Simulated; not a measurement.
C₂H₈ClInO₃ (SMILES COC.[OH][In]([OH])[Cl]), singlet, at a GFN2-xTB geometry (such geometries of metal compounds can be far from the true shape) (all electrons, no relativity); CASSCF(6,6)/STO-3G run with an electronic-structure code.

Here is a job for the program.
Input:
```yaml
crystal:
  periodic: [false, false, false]
  atoms:
    - {symbol: In, position_ang: [-0.45340302, -0.32366455, 0.36556630]}
    - {symbol: Cl, position_ang: [0.08582265, 1.63354743, 1.43549769]}
    - {symbol: O, position_ang: [0.29443473, -1.98753214, 1.07340266]}
    - {symbol: H, position_ang: [0.75705735, -1.85038820, 1.89790307]}
    - {symbol: O, position_ang: [-2.01529867, -0.57427282, -0.76769821]}
    - {symbol: H, position_ang: [-2.16496938, -1.51811100, -0.82910700]}
    - {symbol: C, position_ang: [2.40511576, 0.00675237, -1.34351162]}
    - {symbol: O, position_ang: [1.00975984, 0.06677751, -1.54958073]}
    - {symbol: C, position_ang: [0.60986589, 1.17914227, -2.32442494]}
    - {symbol: H, position_ang: [2.76911592, 0.89797437, -0.82018174]}
    - {symbol: H, position_ang: [2.59252548, -0.87724624, -0.73485173]}
    - {symbol: H, position_ang: [2.92319120, -0.08973458, -2.30424783]}
    - {symbol: H, position_ang: [1.03458677, 1.10798062, -3.33168120]}
    - {symbol: H, position_ang: [0.92329406, 2.11985333, -1.85957705]}
    - {symbol: H, position_ang: [-0.47809581, 1.14378048, -2.37583600]}
basis:
  gaussian:
    orbitals: STO-3G
hamiltonian:
  xc: hf
magnetization: {spin_polarized: false}
correlation: {active_space: {window: {electrons: 6, orbitals: 6}}}
```

Output, abridged:

```
Functional definition: HF
945 factors; integrals over basis functions are off by at most 6.8e-5 eV
mean field evaluation 1: about -175197.9005 eV, gradient 3.5e1 eV
mean field evaluation 2: about -175198.1631 eV, gradient 3.5e1 eV
mean field evaluation 4: about -175202.8113 eV, gradient 1.9e0 eV
mean field evaluation 8: about -175202.8273 eV, gradient 4.1e-4 eV
mean field -175202.82732721 eV, -6438.5851475333 hartree, gradient 6.6e-6 eV, S^2 0.000000; 0 other end points of the search recorded, 0 dependent functions left out
reference -175202.82732721 eV, -6438.5851475333 hartree; 55, 55 occupied and 14, 14 virtual orbitals, 945 factors
state -175204.39745429 eV, -6438.6428486391 hartree
Total energy: -175204.39745429 eV, -6438.6428486391 hartree
```
